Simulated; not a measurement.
`C[O][GeH]([CH3])[SH]` + `CC(C)(C)N` → `[CH3][GeH]([NH2])[SH]` + `COC(C)(C)C`  (formal exchange of groups at a Ge–O bond)

Gas-phase electronic energies from the program, PBE0-D4/def2-TZVP geometries. CCSD(T)/CBS is the MP2 limit (def2-TZVPP, def2-QZVPP) plus CCSD(T) − MP2 in def2-TZVPP, frozen cores. DFT in def2-TZVPP. B3LYP here is the variant with VWN-RPA as its local correlation; programs differ in this. For Ge outer-core shells are correlated without core-valence functions, which leaves a few kJ/mol of doubt a bond. Scalar relativity is left out up to krypton. Each species was taken in one conformer, which may not be the lowest.

(1) Is it downhill or uphill in electronic energy at CCSD(T)/CBS, and by how much? (An estimate is asked.)

(2) What do these levels give: PBE-D4, r2SCAN-D4, PBE0-D4, B3LYP-D4, B2PLYP, PBE, PBE0, B3LYP, MP2/def2-TZVPP, SCS-MP2/def2-TZVPP, CCSD(T)/def2-TZVPP, SCS-MP2/def2-QZVPP? (Estimate.)

Largest T1 diagnostic among the species: 0.011.

Results:

(1) The program gave: Uphill: ΔE = +29.3 kJ/mol.

(2) The calculation gave: PBE-D4 29.5, r2SCAN-D4 28.7, PBE0-D4 28.5, B3LYP-D4 29.7, B2PLYP 30.7, PBE 29.5, PBE0 28.5, B3LYP 29.6, MP2/def2-TZVPP 32.1, SCS-MP2/def2-TZVPP 32.4, CCSD(T)/def2-TZVPP 29.8, SCS-MP2/def2-QZVPP 32.3 kJ/mol.

Wall-clock times of runs on species here (11 to 18 atoms): PBE-D4/def2-TZVPP single point (4 runs), 2.5 to 4.4 s each on 2 to 4 threads, plus one NVIDIA H100 GPU for 2 of the runs; PBE0-D4/def2-TZVP vibrational analysis, 5.1 min on 4 threads. They ran on AMD EPYC 7R13 or Arm Neoverse V2 (where recorded). Some hosts and some GPUs were shared, and the program was a development build.
